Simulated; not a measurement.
All-electron atom: Lr16+ in [Hg] 5f7.

All-electron calculation, scalar-relativistic Kohn-Sham, PBE, spin-polarised, spherical densities, finite nucleus; open shells are filled with parallel spins first (spin-orbit coupling, left out, can overturn this in heavy ions); Fermi nuclear charge, rms radius 5.95 fm (estimated from 0.836 A^(1/3) + 0.57 fm). Program: a radial shooting solver on a logarithmic mesh with Libxc functionals.

Energy parts (Ry):
total: -74824.8998
kinetic: 93052.2884
electron-nucleus: -191980.4183
Hartree: 25241.7514
exchange-correlation: -1138.5212

Orbitals (lengths in bohr, moments of r in powers of bohr):
| orbital | occ. | eigenvalue (Ry) | <r> |
|---|---|---|---|
| 1s up | 1 | -11324.42 | 0.01143 |
| 1s down | 1 | -11324.42 | 0.01143 |
| 2s up | 1 | -2235.252 | 0.04791 |
| 2s down | 1 | -2235.248 | 0.04791 |
| 2p up | 3 | -1775.611 | 0.04633 |
| 2p down | 3 | -1775.606 | 0.04633 |
| 3s up | 1 | -601.8610 | 0.1241 |
| 3s down | 1 | -601.7372 | 0.1241 |
| 3p up | 3 | -477.4011 | 0.1311 |
| 3p down | 3 | -477.2673 | 0.1311 |
| 3d up | 5 | -387.8475 | 0.1201 |
| 3d down | 5 | -387.7408 | 0.1201 |
| 4s up | 1 | -180.3541 | 0.2656 |
| 4s down | 1 | -180.2783 | 0.2657 |
| 4p up | 3 | -139.8498 | 0.2914 |
| 4p down | 3 | -139.7872 | 0.2914 |
| 4d up | 5 | -105.7020 | 0.3008 |
| 4d down | 5 | -105.6301 | 0.3007 |
| 4f up | 7 | -71.91732 | 0.2889 |
| 4f down | 7 | -71.80038 | 0.2888 |
| 5s up | 1 | -60.08505 | 0.5319 |
| 5s down | 1 | -59.72776 | 0.5305 |
| 5p up | 3 | -46.79484 | 0.6014 |
| 5p down | 3 | -46.35327 | 0.5998 |
| 5d up | 5 | -34.60139 | 0.6753 |
| 5d down | 5 | -34.11215 | 0.6739 |
| 5f up | 7 | -22.90078 | 0.7915 |
| 5f down | 0 | -22.39935 | 0.7932 |
| 6s up | 1 | -25.76396 | 1.020 |
| 6s down | 1 | -25.33986 | 1.026 |

The highest occupied level is 5f up at -311.58 eV. Spin moment in Bohr magnetons: 7. Summed over all electrons, <r^2> = 18.98 bohr^2, which gives a Langevin (diamagnetic) susceptibility term of -15 x 10^-6 cm^3/mol. The density falls to 0.001 e/bohr^3 at r = 2.06 bohr.

The run behind this took 0.32 s on one thread (processor not recorded).
